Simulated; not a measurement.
Ge(OAc)2 (C₄H₆GeO₄). The state is a triplet with charge 0. Geometry PBE-D4/def2-SVP, that of the neutral singlet; atoms count from 1.

```
atom   x (Å)   y (Å)   z (Å)
 Ge1  -0.680  -1.594   0.924
  O2   0.176  -2.000  -1.115
  C3  -0.618  -1.102  -1.511
  C4  -0.741  -0.712  -2.957
  O5  -1.352  -0.488  -0.631
  H6  -0.156  -1.398  -3.594
  H7  -0.365   0.325  -3.083
  H8  -1.807  -0.708  -3.258
  O9  -0.894   0.317   2.093
 C10   0.343   0.457   1.887
 C11   1.128   1.617   2.431
 O12   0.959  -0.433   1.167
 H13   0.508   2.210   3.127
 H14   1.455   2.258   1.587
 H15   2.044   1.251   2.934
```

At PBE0-D4/def2-TZVP a singlet of charge 0 lies 4.37 eV below the triplet at the same geometry.

(1) Estimate the Mulliken populations from the PBE0/def2-TZVP orbitals of the program.

(2) Where does the spin sit?

(3) And the Mayer bond orders between heavy atoms (over 0.3)?

Results:

(1) 
```
atom  charge (e)  spin (α − β)
 Ge1        0.42          1.60
  O2       -0.36          0.09
  C3        0.39          0.03
  C4       -0.37          0.02
  O5       -0.34          0.06
  H6        0.15          0.00
  H7        0.15          0.00
  H8        0.16          0.00
  O9       -0.36          0.09
 C10        0.39          0.02
 C11       -0.37          0.02
 O12       -0.34          0.06
 H13        0.15          0.00
 H14        0.15          0.00
 H15        0.16          0.00
```
Mulliken values depend strongly on the basis.

(2) Summed by element: Ge 1.60, O 0.30, C 0.08, H 0.02, of 2 unpaired in all. Largest on single atoms: Ge1 1.60, O9 0.09, O2 0.09.

(3) Ge1–O2 0.41 (2.25 Å); Ge1–O5 0.51 (2.02 Å); Ge1–O9 0.41 (2.25 Å); Ge1–O12 0.51 (2.02 Å); O2–C3 1.59 (1.26 Å); C3–C4 0.97 (1.50 Å); C3–O5 1.44 (1.30 Å); O9–C10 1.59 (1.26 Å); C10–C11 0.97 (1.50 Å); C10–O12 1.44 (1.30 Å).
